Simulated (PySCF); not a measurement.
Static polarisabilities and like-pair C6 coefficients by linear response at B3LYP/def2-SVPD (PySCF, frozen core in the response, non-relativistic, gas phase), PBE0-D3(BJ)/def2-SVP geometries, one conformer each; atomic units unless stated.

| label | species | α | C6 |
| --- | --- | --- | --- |
| P | `CCCC1=CCC1` | 83.9 | 2930 |
| Q | `Bc1ccccc1C` | 98.7 | 3422 |
| R | `C1C[C@H]2CC[C@@H]1C2` | 77.1 | 2663 |
| S | `C1CCC2(C1)CC2` | 79.5 | 2763 |
| T | `COC(=O)[SiH2][SiH2]N` | 100.3 | 3622 |
| U | `CCC1=CCCC1` | 83.6 | 2909 |

Task: Estimate the unlike-pair coefficients by the rule C6(AB) = 2·C6(AA)·C6(BB) / [C6(AA)·αB/αA + C6(BB)·αA/αB], and compare with the geometric mean, for PR, PT, QR, RS, RU, ST, SU and TU.

Result: 
```
pair  combination rule  geometric mean  ratio
  PR              2792            2794  0.999
  PT              3249            3258  0.997
  QR              2997            3019  0.993
  RS              2713            2713  1.000
  RU              2781            2783  0.999
  ST              3149            3164  0.995
  SU              2834            2835  1.000
  TU              3237            3246  0.997
```

The rule is exact for one-pole polarisabilities and never exceeds the geometric mean; the two meet where both partners have the same effective excitation energy. These unlike-pair values are estimates, not computed integrals.

Run times: 6 timed runs behind this (TDDFT B3LYP/def2-SVPD; inputs of 16 to 19 atoms) took 32 s to 6.8 min of wall time each (median 1.9 min), on one thread of Arm Neoverse N1 (where recorded). Some hosts were shared with other jobs.
